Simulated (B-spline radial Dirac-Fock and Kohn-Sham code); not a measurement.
## How the binding energies of Ac⁶⁹⁺ add up

System: the Ac⁶⁹⁺ ion in the configuration 1s2 2s2 2p6 3s2 3p6 3d2; nuclear rms radius 5.6697 fm (A = 227).

Input file task.json (cfg lists n, l and occupation; rrms is the nuclear radius in fm):

```json
{"items": [{
  "Z": 89,
  "q": 69,
  "cfg": [[1, 0, 2], [2, 0, 2], [2, 1, 6], [3, 0, 2], [3, 1, 6], [3, 2, 2]],
  "A": 227,
  "rrms": 5.6697,
  "do": ["binding"]
}]}
```

Command: `python xray_run.py task.json out`

Level of theory: Dirac-Fock (average of configuration) total-energy differences with a finite nucleus, the Breit interaction including its frequency dependence, and self-energy and vacuum-polarisation corrections; a radial atomic solver. Correlation and solid-state effects are left out. Energies are counted from the vacuum level.

All terms are in eV, carry their sign (relaxation lowers the binding energy) and add up to the binding energy; ⟨r⟩ is the mean radius of the orbital in the initial state.

| subshell | −ε (Koopmans) | relaxation | Breit | self-energy | vacuum polarisation | binding energy | ⟨r⟩ (bohr) |
| --- | --- | --- | --- | --- | --- | --- | --- |
| K (1s) | 113073.3 | -43.21 | -429.55 | -299.23 | 71.24 | 112372.6 | 0.014 |
| L1 (2s) | 25396.8 | -11.15 | -52.88 | -48.71 | 11.08 | 25295.1 | 0.059 |
| L2 (2p1/2) | 24676.4 | -14.73 | -84.77 | -3.79 | 1.16 | 24574.3 | 0.048 |
| L3 (2p3/2) | 21375.8 | -11.31 | -45.53 | -4.67 | -0.30 | 21314.0 | 0.058 |
| M1 (3s) | 9821.7 | -1.51 | -12.52 | -12.82 | 2.87 | 9797.7 | 0.147 |
| M2 (3p1/2) | 9522.9 | -1.93 | -20.33 | -1.49 | 0.36 | 9499.5 | 0.138 |
| M3 (3p3/2) | 8666.7 | -1.43 | -10.81 | -1.56 | -0.08 | 8652.8 | 0.152 |
| M4,5 (3d) | 8206.0 | -1.95 | -6.40 | 0.28 | -0.09 | 8197.8 | 0.134 |

For the deepest level, K (1s), the Breit terms make up -0.382 % of the binding energy, QED -0.203 % and orbital relaxation -0.038 %.

Spin-orbit splittings: 2p 3260.3 eV, 3p 846.8 eV.

Going to the tabulated ground configuration of the next ion removes an electron from M4,5 (3d), computed at 8197.8 eV. NIST lists 8310 ± 50 eV as the ionisation energy of this species (theoretical), +112.20 eV from the computed value. Where a p, d or f shell is open in either ion the computed value averages over both j values and all terms, while the table refers to the lowest levels; that difference holds spin-orbit splitting (largest in heavy or highly charged ions), term energies where several electrons share open shells, and correlation, and it can reach 10 % or more.
